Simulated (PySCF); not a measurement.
NICS in isomers of C7H9N3Si.

Definitions: NICS(0) = −σiso at the ring centroid; NICS(1) = −σiso and NICS(1)zz = −σzz at ±1 Å along the ring normal z. Level: GIAO PBE0/pcSseg-1 (PySCF, non-relativistic, gas phase) on the GFN2-xTB geometries, one conformer each. Atom numbers follow the mapped SMILES.

**Question.** Order these rings by mean NICS(1)zz, lowest (most negative) first (ppm).
A. ring C2–C3–C4–C6–C10–C11 in `[CH3:1][c:2]1[cH:3][c:4]([SiH3:5])[c:6]2[n:7][nH:8][n:9][c:10]2[cH:11]1`
B. ring C2–C3–C4–C5–C6–N11 in `[CH3:1][c:2]1[cH:3][cH:4][cH:5][c:6]2[c:7]([SiH3:8])[n:9][n:10][n:11]12`
C. ring C5–C6–C7–C8–C10–C11 in `[CH3:1][n:2]1[n:3][n:4][c:5]2[cH:6][cH:7][c:8]([SiH3:9])[cH:10][c:11]12`
D. ring C2–C3–C5–C6–C7–N11 in `[CH3:1][c:2]1[c:3]([SiH3:4])[cH:5][cH:6][c:7]2[cH:8][n:9][n:10][n:11]12`

**Answer.** C (-29.6), A (-24.6), B (-23.0), D (-21.6).

| SMILES | ring | NICS(0) | NICS(1) | NICS(1)zz | HOMA | rms pucker (Å) | ring atoms with four or more neighbours |
| --- | --- | --- | --- | --- | --- | --- | --- |
| Cn1nnc2ccc([SiH3])cc21 | 6-membered carbocycle; formal bonds all aromatic | -9.8 | -12.0 | -29.6 | 0.93 | 0.00 | 0 |
| Cc1cc([SiH3])c2n[nH]nc2c1 | 6-membered carbocycle; formal bonds all aromatic | -7.4 | -10.3 | -24.6 | 0.84 | 0.00 | 0 |
| Cc1cccc2c([SiH3])nnn12 | 6-membered ring with N; formal bonds all aromatic | -7.8 | -9.7 | -23.0 | 0.87 | 0.00 | 0 |
| Cc1c([SiH3])ccc2cnnn12 | 6-membered ring with N; formal bonds all aromatic | -7.0 | -9.3 | -21.6 | 0.86 | 0.00 | 0 |

NICS(0) gives another order. The isotropic NICS(1) gives the same order. Over the 4 rings with a HOMA value its correlation coefficient with NICS(1)zz is -0.81. HOMA uses Krygowski's 1993 parameters. NICS(1) and NICS(1)zz are means over the two faces.

Run times: 4 timed runs behind this (PBE0/pcSseg-1 NMR shielding; inputs of 20 atoms) took 52 s to 3.1 min of wall time each, on one thread of Arm Neoverse V2 (where recorded). Some hosts were shared, so the times are rough.
